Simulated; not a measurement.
Values are calculated unless marked as measured or tabulated.
Species: Rf4+. Configuration: [Rn] 5f14.

Level of theory: Dirac Kohn-Sham, BLYP, spin-unpolarised, spherical densities, finite nucleus; Fermi nuclear charge, rms radius 5.95 fm (estimated from 0.836 A^(1/3) + 0.57 fm) (a radial shooting solver on a logarithmic mesh with Libxc functionals).

Energy parts (eV):
| part | energy |
|---|---|
| total | -1053400.43 |
| kinetic | 1397459.14 |
| electron-nucleus | -2815494.16 |
| Hartree | 381129.45 |
| exchange-correlation | -16494.86 |

Orbitals (lengths in bohr, moments of r in powers of bohr):
| orbital | occ. | eigenvalue (eV) | <r> |
|---|---|---|---|
| 1s1/2 | 2 | -157171.4 | 0.01125 |
| 2s1/2 | 2 | -30866.33 | 0.04625 |
| 2p1/2 | 2 | -29958.26 | 0.03662 |
| 2p3/2 | 4 | -22765.06 | 0.04863 |
| 3s1/2 | 2 | -8113.000 | 0.1214 |
| 3p1/2 | 2 | -7681.825 | 0.1130 |
| 3p3/2 | 4 | -5972.418 | 0.1344 |
| 3d3/2 | 4 | -5295.463 | 0.1150 |
| 3d5/2 | 6 | -4977.904 | 0.1211 |
| 4s1/2 | 2 | -2237.791 | 0.2613 |
| 4p1/2 | 2 | -2033.119 | 0.2575 |
| 4p3/2 | 4 | -1560.998 | 0.2977 |
| 4d3/2 | 4 | -1239.497 | 0.2904 |
| 4d5/2 | 6 | -1157.813 | 0.3016 |
| 4f5/2 | 6 | -734.2112 | 0.2826 |
| 4f7/2 | 8 | -711.0015 | 0.2879 |
| 5s1/2 | 2 | -558.8769 | 0.5259 |
| 5p1/2 | 2 | -471.8179 | 0.5389 |
| 5p3/2 | 4 | -345.1697 | 0.6223 |
| 5d3/2 | 4 | -218.0359 | 0.6731 |
| 5d5/2 | 6 | -199.5470 | 0.7007 |
| 5f5/2 | 6 | -57.1994 | 0.9202 |
| 5f7/2 | 8 | -54.1850 | 0.9473 |
| 6s1/2 | 2 | -115.0147 | 1.140 |
| 6p1/2 | 2 | -87.7061 | 1.248 |
| 6p3/2 | 4 | -66.5834 | 1.495 |
| 6d3/2 | 0 | -37.0036 | 2.000 |
| 6d5/2 | 0 | -35.3749 | 2.091 |
| 7s1/2 | 0 | -36.3720 | 2.603 |

The highest occupied level is 5f7/2 at -54.185 eV. Summed over all electrons, <r^2> = 42.88 bohr^2, which gives a Langevin (diamagnetic) susceptibility term of -34 x 10^-6 cm^3/mol. For comparison, the ionisation energy in NIST's Atomic Spectra Database is 64 eV (theoretical). In exact Kohn-Sham theory the highest level is minus the ionisation energy, but local and semilocal functionals leave it too shallow, through self-interaction and a potential that decays too fast; potentials with the right tail come closer.

Run time: the run behind this took 0.2 s of wall time on one thread (processor not recorded).
